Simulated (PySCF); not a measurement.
## Where the electron goes

Compound: Mo(H2S)(CO)5, C5H2MoO5S (singlet state).
Structure used (PBE0-D3(BJ)/def2-SVP), in Å, numbered top down from 1:
```xyz
14
C5H2MoO5S angstrom
Mo     0.1094    0.0031   -0.2180
S      0.1325    0.0066    2.3751
H     -0.7941    0.9232    2.7403
H     -0.6650   -1.0223    2.7453
C      0.1427    0.0075   -2.1946
O      0.1559    0.0098   -3.3438
C      2.1568   -0.0101   -0.2097
O      3.3000   -0.0191   -0.2461
C     -1.9312    0.0173   -0.2621
O     -3.0754    0.0264   -0.3073
C      0.1270    2.0467   -0.2356
O      0.1365    3.1908   -0.2707
C      0.0967   -2.0399   -0.2455
O      0.0887   -3.1839   -0.2841
```

Computed with TDDFT CAM-B3LYP/def2-SVPD, vertical, gas phase, core orbitals frozen in the response, def2 core potentials past Kr in PySCF 2.14.0, density-fitted response routines. Spin–orbit coupling is left out.

Kohn–Sham orbitals with the atoms that hold most of them (Löwdin shares over 4%, at most four atoms; ? is withheld):

```csv
orbital,ε (eV),atoms
LUMO+2,-0.32,"C11 22%, C13 22%, O12 15%, O14 15%"
LUMO+1,-0.33,"C9 21%, C7 20%, O10 14%, O8 14%"
LUMO,-1.14,?
HOMO,?,"Mo1 54%, C5 8%, O6 8%, C7 7%"
HOMO-1,-7.78,?
HOMO-2,-7.97,"Mo1 52%, C13 6%, C9 6%, C11 6%"
HOMO-3,-10.90,"S2 71%, Mo1 8%, H4 5%, H3 5%"
```

**Question.** Which atoms hold the HOMO-1, and with what shares?

**Answer.** Mo1 (bonded to 5 C and S) 55%; C5 (bonded to Mo and O) 8%; O6 (bonded to C) 7%; C11 (bonded to Mo and O) 7%. By element: molybdenum 55%, carbon 15% or more, oxygen 7% or more.

**Question.** Give the leading atoms of the LUMO.

**Answer.** Mo1 (bonded to 5 C and S) 14%; S2 (bonded to Mo and 2 H) 13%; C13 (bonded to Mo and O) 10%; C11 (bonded to Mo and O) 10%. By element: carbon 19% or more, molybdenum 14%, sulfur 13%.

**Question.** What is the HOMO energy, and the HOMO–LUMO gap?

**Answer.** ε(HOMO) = -7.66 eV; the gap is 6.52 eV (0.2396 hartree).

**Question.** The HOMO–LUMO gap is 6.52 eV. Where does the response calculation put the lowest singlet, and from which orbitals?

**Answer.** S1 is at 3.31 eV (f = 0.012), 3.21 eV below the gap, made of HOMO→LUMO (86%), HOMO-2→LUMO+1/LUMO+2 (≥8%). Without the coupling terms of the response equations the lowest excitation would equal the gap.

**Question.** One configuration dominates each of S1, S2 and S3. Which, and how do the shares of the two leading atoms of either orbital change from the occupied to the empty one?

**Answer.** 
- S1 (3.31 eV, f 0.012), HOMO→LUMO (86%): Mo1 54% → 14%, C5 8% → at most 10%, S2 at most 7% → 13%; the Löwdin share of molybdenum is 54% in HOMO and 14% in LUMO
- S2 (3.35 eV, f 0.0007), HOMO-2→LUMO (84%): Mo1 52% → 14%, C13 6% → 10%, S2 at most 7% → 13%; the Löwdin share of molybdenum is 52% in HOMO-2 and 14% in LUMO
- S3 (3.42 eV, f 0.012), HOMO-1→LUMO (74%): Mo1 55% → 14%, C5 8% → at most 10%, S2 at most 8% → 13%; the Löwdin share of molybdenum is 55% in HOMO-1 and 14% in LUMO

Orbitals of the list HOMO-3 to LUMO+2 that lie within 0.01 eV of each other are written together with a slash and their weights summed (≥ marks a lower bound); for degenerate orbitals outside that list single weights are arbitrary.

The run took 22 min of wall time (with the writing of density and orbital grids) on AMD EPYC, one thread, shared host with 64 logical CPUs at a one-minute load of 61, and the process peaked at 1.8 GiB of memory.
